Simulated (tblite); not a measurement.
Computed with GFN2-xTB (tblite): harmonic, unscaled wavenumbers at the GFN2-xTB geometry, gas phase. Errors from tens to a few hundred cm⁻¹ against measured bands are possible. Modes of hydrogen on phosphorus and silicon can be 10 to 20 % off. One conformer each. Thermal functions are those of the rigid rotor and harmonic oscillator, without mixing of conformers.

**Question.** Order these by their ideal-gas entropy at 200 K and 1 bar, highest first (cal/(mol K)).
A. `C=COC1=CC(=C)[SiH2]C1`
B. `C=CC[SiH2]S[SiH2]P`
C. `CO[Si@@H]1C[C@@H](C#N)[SiH2]N1`
D. `CO[C@H]1CO[SiH2][SiH2]1`
E. `C[C@@H]1C=C(F)[Si@H](P)C1`

**Answer.** B (98.0), C (93.3), E (86.6), A (85.2), D (83.3).

| SMILES | atoms | mass (u) | symmetry number | modes under 300 cm⁻¹ | ZPE (kcal/mol) | S translation (cal/(mol K)) | S rotation | S vibration | S | Cp |
| --- | --- | --- | --- | --- | --- | --- | --- | --- | --- | --- |
| C=CC[SiH2]S[SiH2]P | 18 | 165.99 | 1 | 9 | 76.5 | 39.3 | 29.1 | 29.7 | 98.0 | 34.6 |
| CO[Si@@H]1C[C@@H](C#N)[SiH2]N1 | 19 | 158.03 | 1 | 9 | 85.2 | 39.1 | 29.0 | 25.2 | 93.3 | 33.7 |
| C[C@@H]1C=C(F)[Si@H](P)C1 | 18 | 148.03 | 1 | 7 | 83.4 | 38.9 | 28.4 | 19.2 | 86.6 | 29.4 |
| C=COC1=CC(=C)[SiH2]C1 | 19 | 138.05 | 1 | 5 | 89.6 | 38.7 | 28.6 | 17.9 | 85.2 | 29.0 |
| CO[C@H]1CO[SiH2][SiH2]1 | 17 | 134.02 | 1 | 6 | 76.8 | 38.6 | 27.5 | 17.2 | 83.3 | 27.7 |

Entropies and Cp are for 200 K and 1 bar.

Cost: 5 timed runs behind this (GFN2-xTB harmonic vibrations; inputs of 17 to 19 atoms) took 0.76 to 2.1 s of wall time each (median 1.1 s), on one thread of various Arm Neoverse and Intel Xeon processors. The hosts were shared with other jobs.
